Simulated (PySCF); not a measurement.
## A series of derivatives of C[C+]1CCCC1

Parent skeleton `[CH3:1][C+:2]1[CH2:3][CH2:4][CH2:5][CH2:6]1`; one hydrogen on atom 1 is replaced by X. Hydrogens on one atom are averaged.

Relativity neglected, no solvent model, one averaged value for each set of equivalent atoms, one computed conformer. NMR shieldings at PBE0/pcSseg-1/GIAO; GFN2-xTB structure; PySCF 2.14.

References, each an isolated molecule treated in the same way: ¹³C (σref 186.93), ¹H (σref 31.72) against TMS.

Parent (X = H): C1 43.1, C2 356.9, C3/C6 68.5, C4/C5 30.9, H(C1) 4.15, H(C3)/H(C6) 4.22, H(C4)/H(C5) 2.77 ppm. Effects are Δδ = δ(X) − δ(H), positive for deshielding.

Question: Give Δδ (ppm) for X = C(S)CH3, SOCH3, nPr, CH2CF3.

Answer: 
```
      X                SMILES     C1     C2  C3/C6  C4/C5  H(C1)  H(C3)/H(C6)  H(C4)/H(C5)
C(S)CH3     CC(=S)C[C+]1CCCC1  +26.6  -81.4   +4.1   -0.1  +0.96        +0.39        -0.10
  SOCH3  C[S@](=O)C[C+]1CCCC1  +36.3  -83.8   +0.9   -0.3  +0.63        -0.73        -0.21
    nPr        CCCC[C+]1CCCC1  +19.3  -11.6   -5.6   -0.4  -0.01        -0.17        -0.10
 CH2CF3  FC(F)(F)CC[C+]1CCCC1  +11.4   -0.4   -2.1   -0.3  +0.51        -0.06        +0.01
```

Question: Which position responds most, and to which substituents?

Answer: C2: from -83.8 ppm with SOCH3 to -0.4 ppm with CH2CF3.

Cost: 5 timed runs behind this (PBE0/pcSseg-1 NMR shielding; inputs of 17 to 26 atoms) took 27 to 76 s of wall time each (median 64 s), on one thread (processor not recorded).
